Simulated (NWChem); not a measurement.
```tsv
	SMILES	formula	geometry optimised at
A	[Cl][GeH]	GeHCl, singlet	PBE0-D3(BJ)/def2-TZVP
B	CCCCC#N	C5H9N	PBE0/def2-SVP
C	[PbH][Br]	PbHBr, singlet	PBE0/def2-SVP
D	[GeH3][NH2]	GeNH5	PBE-D3(BJ)/def2-SVP
```

Question: Rank by dipole moment, lowest first, as NWChem gives it at B3LYP/def2-TZVP; def2 core potentials past Kr. Flexible species stand in one conformer each, which need not be the lowest.

Answer: D (1.25 D), A (1.78 D), C (3.78 D), B (4.36 D)
